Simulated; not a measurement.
`C[O][SnH]([F])[Cl]` and `C[O][SnH]([Cl])[S]C` differ in one atom or group.

PBE0-D4/def2-TZVP geometries, multiplicity 1. Each molecule was computed in one conformer, which needn't be the lowest.

Elements past krypton have def2 core potentials.

| property | `C[O][SnH]([F])[Cl]` |
| --- | --- |
| size of the dipole moment (B3LYP/def2-TZVPP) / D | 1.69 |
| HOMO–LUMO gap (ωB97M-V/def2-TZVPP) / eV | 11.29 |
| HOMO–LUMO gap (B3LYP/def2-TZVPP) / eV | 6.25 |
| HOMO–LUMO gap (PBE0/def2-TZVPP) / eV | 6.84 |
| size of the dipole moment (ωB97M-V/def2-TZVPP) / D | 1.69 |
| HOMO–LUMO gap (PBE/def2-TZVPP) / eV | 4.26 |

Task: Give the same properties after the change, and the shifts. (An estimate is asked.)

Result: Computed: 
| property | `C[O][SnH]([Cl])[S]C` | shift |
| --- | --- | --- |
| size of the dipole moment (B3LYP/def2-TZVPP) / D | 1.65 | -0.04 |
| HOMO–LUMO gap (ωB97M-V/def2-TZVPP) / eV | 10.09 | -1.20 |
| HOMO–LUMO gap (B3LYP/def2-TZVPP) / eV | 5.42 | -0.83 |
| HOMO–LUMO gap (PBE0/def2-TZVPP) / eV | 5.96 | -0.88 |
| size of the dipole moment (ωB97M-V/def2-TZVPP) / D | 1.66 | -0.03 |
| HOMO–LUMO gap (PBE/def2-TZVPP) / eV | 3.81 | -0.45 |

With PBE0 the HOMO rises by 1.18 eV and the LUMO rises by 0.30 eV, so the gap narrows by about 0.88 eV. PBE moves the HOMO by 0.82 eV and ωB97M-V by 1.38 eV. Dipoles are sizes alone; their direction can turn.

B3LYP here is the variant with VWN-RPA as its local correlation; programs differ in this.

Positive LUMOs are unbound, so they and the gaps depend on the basis.

Wall-clock times of runs on species here (9 to 13 atoms): PBE0-D4/def2-TZVPP single point (2 runs), 2.8 to 3 s each on 2 to 4 threads, plus one NVIDIA H100 GPU for one of the runs; PBE0-D4/def2-TZVP vibrational analysis, 2 min on 4 threads. The processor was AMD EPYC 7R13 (where recorded). Some hosts and some GPUs were shared with other jobs. The program was a development build.
